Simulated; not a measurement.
The rutherfordium ion Rf4+, [Rn] 5f14. All-electron calculation, non-relativistic Kohn-Sham, PBE, spin-polarised, spherical densities, point nucleus. Program: a radial shooting solver on a logarithmic mesh with Libxc functionals. Every spin shell is full or empty, so the densities are truly spherical. Functionals are evaluated on that one density, not self-consistently. Rank these orbital-free kinetic functionals by their error against the exact value of the orbitals, and give that value: Thomas-Fermi, von Weizsacker, TF + vW, TF + vW/9, TF + vW/5, LC94, APBEK, revAPBEK, Perdew 92, Thakkar, Pearson, LKT, PG1, DePristo-Kress, Ernzerhof.

Answer. Exact: 34333.0 hartree. From best to worst, with 100 (|E| - |E exact|)/|E exact| (equal figures are ties): LC94 +0.04, APBEK +0.06, revAPBEK +0.18, DePristo-Kress -0.19, Ernzerhof -0.45, Perdew 92 -0.62, TF + vW/9 -0.63, Pearson -0.75, Thakkar -0.84, TF + vW/5 +2.25, Thomas-Fermi -4.23, PG1 +11.22, LKT +14.43, TF + vW +28.17, von Weizsacker -67.60.

The run behind this needed 0.24 s (wall time) on one thread (processor not recorded).
